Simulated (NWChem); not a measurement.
System: C6H10AlN; SMILES of its parts [AlH2][CH3].n1ccccc1

NWChem printed, in part:

```
             Northwest Computational Chemistry Package (NWChem) 7.3.0
             --------------------------------------------------------

 C1  symmetry detected

                             Geometry "geometry" -> ""
                             -------------------------

 Output coordinates in angstroms (scale by  1.889725989 to convert to a.u.)

  No.       Tag          Charge          X              Y              Z
 ---- ---------------- ---------- -------------- -------------- --------------
    1 Al                  13.0000    -0.70273824    -1.94323045    -0.00378995
    2 H                    1.0000    -1.56118396    -1.82458318    -1.32548657
    3 H                    1.0000    -1.57751291    -1.83228555     1.29573334
    4 C                    6.0000     0.98887475    -3.01404521     0.00540884
    5 H                    1.0000     1.63838084    -2.86781893    -0.87569199
    6 H                    1.0000     0.73984000    -4.08303391     0.01190745
    7 H                    1.0000     1.62744507    -2.87297692     0.87971333
    8 C                    6.0000     0.20992562     2.71284139    -0.00043130
    9 C                    6.0000    -1.05847764     2.14764387     0.00249408
   10 C                    6.0000    -1.16121567     0.76956383     0.00345384
   11 N                    7.0000    -0.10045297    -0.02050207     0.00226268
   12 C                    6.0000     1.11171199     0.50787051    -0.00078401
   13 C                    6.0000     1.31666195     1.87800078    -0.00237783
   14 H                    1.0000     0.33211228     3.78564343    -0.00161357
   15 H                    1.0000    -1.94278919     2.76477215     0.00387977
   16 H                    1.0000    -2.10838245     0.24314442     0.00544704
   17 H                    1.0000     1.92866663    -0.19882855    -0.00189426
   18 H                    1.0000     2.31730566     2.28022637    -0.00514571

 Effective nuclear repulsion energy (a.u.)     403.6457252056

                                Z-matrix (autoz)
                                --------

 Units are Angstrom for bonds and degrees for angles

[...]

      ----------------------
      Optimization converged
      ----------------------

  Step       Energy      Delta E   Gmax     Grms     Xrms     Xmax
  ---- ---------------- -------- -------- -------- -------- --------
@    8    -531.10421207 -4.5D-08  0.00002  0.00001  0.00038  0.00127
                                     ok       ok       ok       ok

                                Z-matrix (autoz)
                                --------

 Units are Angstrom for bonds and degrees for angles

      Type          Name      I     J     K     L     M      Value     Gradient
      ----------- --------  ----- ----- ----- ----- ----- ---------- ----------
    1 Stretch                  1     2                       1.61210   -0.00001
    2 Stretch                  1     3                       1.61212   -0.00001
    3 Stretch                  1     4                       1.98266    0.00001
    4 Stretch                  1    11                       2.07019    0.00002
    5 Stretch                  4     5                       1.10426    0.00000
    6 Stretch                  4     6                       1.10440   -0.00000
    7 Stretch                  4     7                       1.10426    0.00000
    8 Stretch                  8     9                       1.39390    0.00001
    9 Stretch                  8    13                       1.39201   -0.00000
   10 Stretch                  8    14                       1.09273   -0.00001
   11 Stretch                  9    10                       1.38832   -0.00002
   12 Stretch                  9    15                       1.09125   -0.00001
   13 Stretch                 10    11                       1.33883    0.00002
   14 Stretch                 10    16                       1.09397   -0.00000
   15 Stretch                 11    12                       1.33726    0.00001
   16 Stretch                 12    13                       1.39069    0.00001
   17 Stretch                 12    17                       1.09283    0.00001
   18 Stretch                 13    18                       1.09127   -0.00000
   19 Bend                     1     4     5               113.68640   -0.00000
   20 Bend                     1     4     6               109.15199    0.00001
   21 Bend                     1     4     7               113.68726   -0.00000
   22 Bend                     1    11    10               118.10512    0.00000
   23 Bend                     1    11    12               122.51172    0.00000
   24 Bend                     2     1     3               114.77738    0.00001
   25 Bend                     2     1     4               117.66966   -0.00000
   26 Bend                     2     1    11                98.98142   -0.00000
   27 Bend                     3     1     4               117.70998   -0.00000
   28 Bend                     3     1    11                98.93881   -0.00000
   29 Bend                     4     1    11               103.63529    0.00000
   30 Bend                     5     4     6               105.92107   -0.00000
   31 Bend                     5     4     7               107.90761    0.00000
   32 Bend                     6     4     7               105.92698   -0.00000
   33 Bend                     8     9    10               118.66165    0.00001
   34 Bend                     8     9    15               121.47523   -0.00000
   35 Bend                     8    13    12               118.71763   -0.00000
   36 Bend                     8    13    18               121.46805   -0.00000
   37 Bend                     9     8    13               118.93680    0.00000
   38 Bend                     9     8    14               120.51488    0.00000
   39 Bend                     9    10    11               122.19481    0.00000
   40 Bend                     9    10    16               121.76791   -0.00001
   41 Bend                    10     9    15               119.86312   -0.00001
   42 Bend                    10    11    12               119.38300   -0.00001
   43 Bend                    11    10    16               116.03729    0.00000
   44 Bend                    11    12    13               122.10611   -0.00000
   45 Bend                    11    12    17               116.07253    0.00000
   46 Bend                    12    13    18               119.81432    0.00000
   47 Bend                    13     8    14               120.54832   -0.00000
   48 Bend                    13    12    17               121.82136    0.00000
   49 Torsion                  1    11    10     9        -179.84637    0.00000
   50 Torsion                  1    11    10    16           0.16817    0.00000
   51 Torsion                  1    11    12    13         179.84334   -0.00000
   52 Torsion                  1    11    12    17          -0.16212   -0.00000
   53 Torsion                  2     1     4     5          45.63835   -0.00000
   54 Torsion                  2     1     4     6         -72.36043   -0.00000
   55 Torsion                  2     1     4     7         169.63280   -0.00000
   56 Torsion                  2     1    11    10          59.03750   -0.00000
   57 Torsion                  2     1    11    12        -120.82105    0.00000
   58 Torsion                  3     1     4     5        -170.27439    0.00000
   59 Torsion                  3     1     4     6          71.72683    0.00000
   60 Torsion                  3     1     4     7         -46.27994   -0.00000
   61 Torsion                  3     1    11    10         -57.98707   -0.00001
   62 Torsion                  3     1    11    12         122.15438   -0.00000
   63 Torsion                  4     1    11    10        -179.48848   -0.00000
   64 Torsion                  4     1    11    12           0.65297    0.00000
   65 Torsion                  5     4     1    11         -62.33516   -0.00000
   66 Torsion                  6     4     1    11         179.66606   -0.00000
   67 Torsion                  7     4     1    11          61.65929   -0.00000
   68 Torsion                  8     9    10    11          -0.00763    0.00000
   69 Torsion                  8     9    10    16         179.97700    0.00000
   70 Torsion                  8    13    12    11           0.00125    0.00000
   71 Torsion                  8    13    12    17        -179.99298    0.00000
   72 Torsion                  9     8    13    12           0.00778    0.00000
   73 Torsion                  9     8    13    18        -179.99224    0.00000
   74 Torsion                  9    10    11    12           0.01673    0.00000
   75 Torsion                 10     9     8    13          -0.00475   -0.00000
   76 Torsion                 10     9     8    14        -179.99943   -0.00000
   77 Torsion                 10    11    12    13          -0.01347   -0.00000
   78 Torsion                 10    11    12    17         179.98107   -0.00000
   79 Torsion                 11    10     9    15         179.99864    0.00000
   80 Torsion                 11    12    13    18        -179.99873    0.00000
   81 Torsion                 12    11    10    16        -179.96872    0.00000
   82 Torsion                 12    13     8    14        -179.99754   -0.00000
   83 Torsion                 13     8     9    15         179.98887   -0.00000
   84 Torsion                 14     8     9    15          -0.00581   -0.00000
   85 Torsion                 14     8    13    18           0.00244   -0.00000
   86 Torsion                 15     9    10    16          -0.01673    0.00000
   87 Torsion                 17    12    13    18           0.00704    0.00000

                         Geometry "geometry" -> "geometry"
                         ---------------------------------

 Output coordinates in angstroms (scale by  1.889725989 to convert to a.u.)

  No.       Tag          Charge          X              Y              Z
 ---- ---------------- ---------- -------------- -------------- --------------
    1 Al                  13.0000    -0.71185812    -2.02984621    -0.00771974
    2 H                    1.0000    -1.56813895    -2.08580534    -1.37245576
    3 H                    1.0000    -1.58940024    -2.08836350     1.34336863
    4 C                    6.0000     1.06004834    -2.91931255     0.00457106
    5 H                    1.0000     1.67398527    -2.69743359    -0.88606912
    6 H                    1.0000     0.91580859    -4.01424952     0.00798389
    7 H                    1.0000     1.66505513    -2.69058140     0.89957593
    8 C                    6.0000     0.27351200     2.70976260     0.00130114
    9 C                    6.0000    -1.03853469     2.23913533     0.00415492
   10 C                    6.0000    -1.25401803     0.86764521     0.00281291
   11 N                    7.0000    -0.24549768    -0.01288398    -0.00126959
   12 C                    6.0000     1.01510473     0.43335239    -0.00383603
   13 C                    6.0000     1.31878234     1.79047971    -0.00268207
   14 H                    1.0000     0.47793739     3.78319744     0.00226507
   15 H                    1.0000    -1.88907983     2.92280033     0.00749187
   16 H                    1.0000    -2.26221497     0.44302921     0.00529105
   17 H                    1.0000     1.79544205    -0.33172775    -0.00680794
   18 H                    1.0000     2.36123841     2.11320359    -0.00489104

 Effective nuclear repulsion energy (a.u.)     399.9832931309

                Final and change from initial internal coordinates
                --------------------------------------------------

[...]
```

Level: PBE0/def2-SVP. Not confirmed as a minimum by frequencies.

Q: Reconstruct the input file.

A: Several could match; the one computed here: the input that was run:
```
start job
memory heap 200 mb stack 900 mb global 1100 mb
geometry units angstroms
  Al    -1.871819     0.909744    -0.040398
  H     -2.654439    -0.272639     0.657717
  H     -2.041100     0.906350    -1.601690
  C     -1.561895     2.628467     0.938490
  H     -1.249745     2.515724     1.991785
  H     -2.498211     3.200420     0.969787
  H     -0.838998     3.305281     0.478682
  C      2.103456    -1.668589    -0.288106
  C      0.877900    -2.036705    -0.827371
  C     -0.190661    -1.173999    -0.673825
  N     -0.084280    -0.019964    -0.036401
  C      1.078316     0.339596     0.480917
  C      2.206614    -0.457802     0.379113
  H      2.962320    -2.315493    -0.386610
  H      0.759100    -2.970795    -1.352936
  H     -1.181820    -1.379083    -1.060853
  H      1.088726     1.294075     0.986586
  H      3.141576    -0.138366     0.811418
end
basis spherical
  * library def2-svp
end
dft
  xc pbe0
  iterations 150
end
driver
  maxiter 120
end
task dft optimize
```
